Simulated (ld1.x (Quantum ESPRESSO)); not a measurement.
## tungsten (W): ultrasoft pseudisation with PW91, scalar-relativistic reference atom.

Input for ld1.x (Quantum ESPRESSO) 7.5:

```
&input
   title='W', zed=74., rel=1, dft='PW91', iswitch=3,
   config='[Xe] 4f14 5d4 6s1.75 6p0.25',
   nld=3, rlderiv=4.35, eminld=-2.0, emaxld=5.0, deld=0.02
 /
 &inputp
   pseudotype=3, tm=.true., lloc=-1, rcloc=1.85,
   nlcc=.false.,
   file_pseudopw='W.UPF', file_wfcaegen='ae.wfc', file_wfcncgen='nc.wfc', file_beta='beta', file_chi='chi', file_wfcusgen='us.wfc'
 /
6
6S  1  0   1.75   0.00  2.45  2.85  0.0
6S  1  0   0.00  -0.15  2.45  2.85  0.0
6P  2  1   0.25   0.00  3.55  4.00  0.0
6P  2  1   0.00   0.70  3.55  4.00  0.0
5D  3  2   4.00   0.00  1.75  2.35  0.0
5D  3  2   0.00   0.30  1.75  2.35  0.0
 &test
   configts(1)='5d4 6s1.75 6p0.25'
 /
```

Command:

```bash
ld1.x < W.in > W.out
```

Output (shortened: banner, matrices, multipoles, cross overlaps and the repeated all-electron block are left out):

```
[... start of the log left out ...]
     Warning: convergence not achieved
     Computing logarithmic derivative in   4.32626
     Computing the partial wave expansion
     R is outside the sphere for l=    0 j= 0.00
     R is outside the sphere for l=    0 j= 0.00
     R is outside the sphere for l=    1 j= 0.00
     R is outside the sphere for l=    1 j= 0.00
     R is outside the sphere for l=    2 j= 0.00
     R is outside the sphere for l=    2 j= 0.00

     ---------------------- Testing the pseudopotential ----------------------

     W
     scalar relativistic calculation

     atomic number is 74.00   valence charge is  6.00
     dft =PW91   lsd =0 sic =0 latt =0  beta=0.20 tr2=1.0E-14
     mesh =1273 r(mesh) =  99.08072 xmin = -7.00 dx = 0.01250

     n l     nl             e AE (Ry)        e PS (Ry)    De AE-PS (Ry)
     3 2     5D   1( 4.00)       -0.36146       -0.36146        0.00000
     1 0     6S   1( 1.75)       -0.44519       -0.44520        0.00000
     2 1     6P   1( 0.25)       -0.11931       -0.11931        0.00000

     eps = 4.7E-05  iter =201

     Etot =  -32288.219521 Ry,  -16144.109761 Ha, -439303.606292 eV
     Etotps =   -14.551349 Ry,      -7.275675 Ha,    -197.981189 eV

     Ekin =       9.643266 Ry,       4.821633 Ha,     131.203324 eV
     Encl =     -38.108016 Ry,     -19.054008 Ha,    -518.485966 eV
     Ehrt =      13.280952 Ry,       6.640476 Ha,     180.696554 eV
     Ecxc =      -3.350939 Ry,      -1.675469 Ha,     -45.591842 eV
     Epseu=       3.983387 Ry,       1.991693 Ha,      54.196741 eV

     ---------------------- End of pseudopotential test ----------------------
```

The run took about 1.4 s on one core of a shared server CPU.
